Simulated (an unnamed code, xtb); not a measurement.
PBE against CCSD(T) for CHCl, multiplicity 1. Each level is taken at its own relaxed geometries (xtb for GFN1-xTB, GFN2-xTB; the unnamed code for the rest; where no basis is named, def2-TZVP; correlated levels with the program's default frozen cores; DFT functionals carry a dispersion term only where D3 is named; B3LYP without a tag has the VWN-RPA local term).

The structure compared is the lowest at CCSD(T) among those that both levels reach and that pass the checks made (modes over 15 cm⁻¹, clear bonding, no singlet with degenerate open orbitals and, where defined, T1 under 0.022 for singlets or 0.03 for open shells and <S²> within 0.1 of the pure value). Its geometry at CCSD(T):

```xyz
3

C      0.4695     0.0000     0.2986
H     -0.4277     0.0000     0.9564
Cl    -0.2176     0.0000    -1.2550
```
Charge 0, spin multiplicity 1.

| quantity | GFN1-xTB | GFN2-xTB | B3LYP/6-31G* | PBE | CCSD(T) |
|---|---|---|---|---|---|
| mean Cl–C bond (Å) | 1.641 | 1.639 | 1.728 | (withheld) | 1.699 |
| mean C–H bond (Å) | 1.103 | 1.111 | 1.118 | (withheld) | 1.113 |
| highest mode (cm⁻¹) | 2951 | 2756 | 2887 | (withheld) | 2909 |
| harmonic zero-point energy (kcal/mol) | 7.32 | 6.90 | 7.05 | (withheld) | 7.08 |

Task: Estimate the withheld PBE values from the levels shown.

Result: 
- mean Cl–C bond (Å), PBE: 1.700
- mean C–H bond (Å), PBE: 1.124
- highest mode (cm⁻¹), PBE: 2793
- harmonic zero-point energy (kcal/mol), PBE: 6.84

PBE − CCSD(T): mean Cl–C bond (Å) +0.002; mean C–H bond (Å) +0.012; highest mode (cm⁻¹) -116; harmonic zero-point energy (kcal/mol) -0.24.

The ab initio and DFT runs are restricted. Only some starts were tried; other isomers or loose complexes may lie lower. Modes are matched by rank, not by symmetry. 

CCSD(T) is a level with limits of its own, so these are differences from it and not errors. Differences are taken before rounding.
The multiplicity was held at 1; other spin states were not compared, and one may lie lower.
CCSD(T): The log notes that the restricted HF determinant, a minimum among restricted ones, is lowered by spin polarisation, as is common in HF with low-lying triplets, stretched bonds or diradicals.
Bonds are judged by distance (1.2 times the sum of covalent radii, 1.32 for bridging hydrogen, 1.5 where pieces are held stiffly; atoms across a flat four-ring of two O, N, S or halogen bridges, and doubly bridged s-block atoms, are not joined).
